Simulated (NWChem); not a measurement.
```
                 SMILES   formula       geometry optimised at
-  --------------------  --------  --------------------------
A      [SiH3][Be][SiH3]   BeSi2H6  B3LYP/6-31G* (spherical d)
B           [Br][Be][I]     BeIBr         PBE-D3(BJ)/def2-SVP
C  [NH2][Al]([CH3])[Cl]  CH5AlClN         PBE-D3(BJ)/def2-SVP
D          [OH][Mg][Br]    MgHOBr               PBE0/def2-SVP
```

Q: Rank by dipole moment, lowest first, as NWChem gives it at HCTH/407/def2-TZVP; def2 core potentials past Kr. Flexible species stand in one conformer each, which need not be the lowest.

A: A (0.00 D), B (0.30 D), D (2.00 D), C (2.37 D)
